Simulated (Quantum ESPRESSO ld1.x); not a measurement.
Task: The francium ion Fr12+, 75 electrons, occupied as [Xe] 4f14 5d7. Method: non-relativistic Kohn-Sham, LDA (Slater exchange, VWN5 correlation), spin-unpolarised, spherical densities, point nucleus; relativity is left out, which matters for an element this heavy; computed with ld1.x of Quantum ESPRESSO 7.5. Some entries of the table are withheld. Estimate them.

orbital  occ.  eigenvalue (eV)  r(max) (bohr)
1s          2       -89539.024          0.012
2s          2       -15481.277            (1)
2p          6       -14955.923          0.049
3s          2        -3947.715            (2)
3p          6        -3693.361          0.160
3d         10        -3216.952            (3)
4s          2        -1085.378          0.373
4p          6         -970.726            (4)
4d         10              (5)          0.358
4f         14         -464.569          0.310
5s          2         -359.018          0.779
5p          6         -315.847          0.804
5d          7         -240.674          0.878

Result: 
(1) 2s r(max) (bohr): 0.063
(2) 3s r(max) (bohr): 0.170
(3) 3d r(max) (bohr): 0.125
(4) 4p r(max) (bohr): 0.370
(5) 4d eigenvalue (eV): -757.497

Timing: the calculation behind this took 1.4 s on one thread (processor not recorded).
